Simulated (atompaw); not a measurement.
**How hard is this hydrogen PAW (atompaw) potential?**

- Element: H (Z = 1)
- Generator: atompaw 4.2.0.5
- Type: PAW
- Functional: PBEsol
- Relativity: scalar-relativistic
- Frozen core: none
- Valence charge: 1
- Reference configuration: 1s1
- Partial waves: 1s (bound): rc 1.05 bohr; 1s channel at 2.15 Ry: rc 1.05 bohr; 2p channel at 0.2 Ry: rc 0.80 bohr; 2p channel at 2 Ry: rc 0.80 bohr
- Local potential: troulliermartins scheme with l = 2 at 0 Ry, radius 1.00 bohr
- Core correction: none
- Augmentation charge: sinc compensation charge, radius 0.75 bohr; PAW radius 1.05 bohr; waves and projectors: custom polynom vanderbiltortho

The pseudo-atom Hamiltonian at the reference potential is diagonalised in spherical Bessel functions j_l(qr) that vanish at 20 bohr, with q² up to the cutoff. All-electron valence levels (Ry): 1s -0.4654.

Task: How do the lowest levels (Ry) of each channel move with the cutoff, and are there ghosts?

Result:

```
cutoff (Ry)     s #1    s #2    p #1    p #2    d #1    f #1    f #2  Σ f·Δε (mRy)
          8  -0.4251  0.0130  0.0304  0.1021  0.0769  0.1189  0.2589          40.3
         10  -0.4375  0.0124  0.0304  0.1021  0.0769  0.1189  0.2589          27.9
         15  -0.4531  0.0117  0.0304  0.1020  0.0769  0.1189  0.2589          12.3
         18  -0.4593  0.0114  0.0304  0.1020  0.0769  0.1189  0.2589           6.1
         21  -0.4617  0.0112  0.0304  0.1020  0.0769  0.1189  0.2589           3.7
         25  -0.4633  0.0112  0.0304  0.1020  0.0769  0.1189  0.2589           2.1
         35  -0.4651  0.0111  0.0304  0.1020  0.0769  0.1189  0.2589           0.3
         40  -0.4653  0.0111  0.0304  0.1020  0.0769  0.1189  0.2589           0.1
        400  -0.4654  0.0111  0.0304  0.1020  0.0769  0.1189  0.2589           0.0
```

Result: no extra level below or beside the all-electron valence levels (s, p, d, f tested); 10 mRy is reached at 18 Ry and 1 mRy at 30 Ry.

Cost: the atompaw run behind this took 0.21 s of wall time on one thread (processor not recorded).
